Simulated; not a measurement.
Program: an electronic-structure code. Geometries: PBE0-D4/def2-TZVP. ΔE: electronic, gas phase. CBS: MP2 limit from def2 TZ/QZ plus the TZ coupled-cluster correction, frozen cores. DFT in def2-TZVPP. B3LYP here is the variant with VWN-RPA as its local correlation; programs differ in this. Each species was taken in one conformer, which may not be the lowest.

Reaction (cleavage of the Si–B bond): `O=CSB[SiH3]` + `OC[SiH2]Cl` → `[SiH3]OC[SiH2]Cl` + `BSC=O`

`O=CSB[SiH3]`:

Z-matrix (Å, degrees):
```
Si
B 1 2.013
H 1 1.489 2 107.4
H 1 1.489 2 107.4 3 -116.3
H 1 1.488 2 117.4 3 121.9
S 2 1.766 1 132.3 3 -121.8
H 2 1.196 1 116.0 3 58.2
C 6 1.801 2 104.4 1 -0.0
O 8 1.188 6 122.3 2 179.9
H 8 1.104 6 113.2 2 -0.1
```

`OC[SiH2]Cl`:

Cartesian coordinates in Å:
```
O -0.187 0.463 -1.675
C -0.069 -0.572 -0.716
Si 0.372 0.091 0.990
Cl -1.044 1.533 1.426
H -0.818 1.110 -1.345
H 0.733 -1.234 -1.059
H -0.980 -1.186 -0.659
H 0.299 -0.961 2.034
H 1.695 0.756 1.005
```

`[SiH3]OC[SiH2]Cl`:

Z-matrix (Å, degrees):
```
Si
O 1 1.649
H 1 1.480 2 106.4
H 1 1.489 2 110.3 3 -120.2
H 1 1.489 2 110.3 3 120.2
C 2 1.420 1 121.5 3 -179.8
Si 6 1.881 2 106.6 1 -179.8
H 6 1.098 2 111.5 1 -59.6
H 6 1.098 2 111.4 1 60.0
Cl 7 2.060 6 108.0 2 -179.8
H 7 1.481 6 110.6 2 61.6
H 7 1.481 6 110.6 2 -61.3
```

`BSC=O`:

Z-matrix (Å, degrees):
```
B
S 1 1.767
H 1 1.189 2 117.6
H 1 1.194 2 119.6 3 -180.0
C 2 1.805 1 100.5 3 -180.0
O 5 1.187 2 123.0 1 180.0
H 5 1.106 2 112.2 1 -0.0
```

```tsv
level	ΔE (kcal/mol)	difference from CCSD(T)/CBS
PBE-D4	-19.0	6.0
r2SCAN-D4	-23.2	1.8
B3LYP-D4	-25.1	-0.1
ωB97M-V	-25.5	-0.5
B2PLYP	-26.6	-1.6
PBE	-19.3	5.7
r2SCAN	-23.2	1.8
B3LYP	-25.7	-0.7
MP2/def2-TZVPP	-27.1	-2.1
SCS-MP2/def2-TZVPP	-28.2	-3.2
CCSD(T)/def2-TZVPP	-25.1	-0.1
HF/def2-QZVPP	-32.5	-7.5
MP2/def2-QZVPP	-27.2	-2.2
SCS-MP2/def2-QZVPP	-28.2	-3.2
HF/CBS(def2)	-32.6	-7.6
CCSD/CBS(def2)	-26.0	-1.0
CCSD(T)/CBS	-25.0	0
```

Largest T1 diagnostic among the species: 0.018.

From PBE to PBE0 (25 % exact exchange), in def2-TZVPP and without D4, ΔE moves by −2.0 kcal/mol. In def2-TZVPP, CCSD(T) changes the Hartree–Fock value by +6.9 kcal/mol (the triples alone add +1.0 kcal/mol) and MP2 changes it by +4.9 kcal/mol.

CCSD(T)/CBS has its own doubt, a few kJ/mol and more with outer-core shells, so smaller differences from it don't rank the levels.

Wall times of runs on species here (7 to 12 atoms): PBE-D4/def2-TZVPP single point (4 runs), 1.3 to 3.5 s each on 2 to 4 threads; B3LYP-D4/def2-TZVPP single point (4 runs), 2.3 to 7.5 s each on 2 to 4 threads; B97M-V/def2-TZVPP single point (2 runs), 8.5 to 12 s each on 2 threads; wB97M-V/def2-TZVPP single point (4 runs), 4.7 to 17 s each on 2 to 4 threads; PBE0-D4/def2-TZVP relaxation (4 runs), 16 s to 2.7 min each on 2 to 4 threads; PBE0-D4/def2-TZVP vibrational analysis (2 runs), 78 s to 2.5 min each on 2 threads. They ran on AMD EPYC 9R45 or Arm Neoverse V1. The hosts were shared, so the times are rough. The program was a development build.
